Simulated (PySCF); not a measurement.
Compound: BMe2(OMe), C3H9BO.
SMILES: `COB(C)C`

The closed-shell ground state was solved at several levels (PySCF, density fitting, gas phase, non-relativistic). The structure is a single PBE0-D3(BJ)/def2-SVP conformer in the gas phase; no vibrational or solvent corrections.

```json
{"level": "B3LYP/pcSseg-1", "basis functions": "130", "total energy (Eh)": "-219.8569", "HOMO (eV)": "-7.84", "LUMO (eV)": "0.47", "gap (eV)": "8.31", "dipole (D)": "1.52"}
{"level": "B3LYP/def2-SVPD", "basis functions": "175", "total energy (Eh)": "-219.7287", "HOMO (eV)": "-7.88", "LUMO (eV)": "0.12", "gap (eV)": "8.00", "dipole (D)": "1.35"}
{"level": "PBE0/pcSseg-1", "basis functions": "130", "total energy (Eh)": "-219.5737", "HOMO (eV)": "-8.07", "LUMO (eV)": "0.70", "gap (eV)": "8.77", "dipole (D)": "1.52"}
```

Question: What might B3LYP/pcJ-1 (225 basis functions) give for the same quantities?

Answer: Total energy -219.8925 Eh, HOMO -7.85 eV, LUMO 0.46 eV, gap 8.31 eV, dipole 1.52 D.

Question: Over all these levels, which gives the widest orbital gap and which the narrowest?

Answer: PBE0/pcSseg-1 (global hybrid, 25 % exact exchange) has the widest, 8.77 eV, and B3LYP/def2-SVPD (global hybrid, 20 % exact exchange) the narrowest, 8.00 eV. Functional and basis both differ between the two, so the spread mixes both effects.

Question: How much does the basis alone move the frontier levels among the 3 B3LYP rows (the withheld one included)?

Answer: The HOMO by 0.04 eV and the LUMO by 0.35 eV. By rising basis size (HOMO, LUMO in eV): pcSseg-1 -7.84, 0.47; def2-SVPD -7.88, 0.12; pcJ-1 -7.85, 0.46.

Question: How far do the dipole and the HOMO energy spread over the levels?

Answer: The dipole runs from 1.35 to 1.52 D (mean 1.48 D) and the HOMO from -8.07 to -7.84 eV.

Wall-clock times with 14 atoms in the input: B3LYP/pcSseg-1 NMR shielding, 6.8 s; PBE0/pcSseg-1 NMR shielding, 11 s; TDDFT B3LYP/def2-SVPD, 19 s; B3LYP/pcJ-1 indirect spin-spin coupling, 21 s. They ran on one thread of Arm Neoverse V2. The times give a sense of scale, and aren't a controlled comparison. The hosts were shared with other jobs.
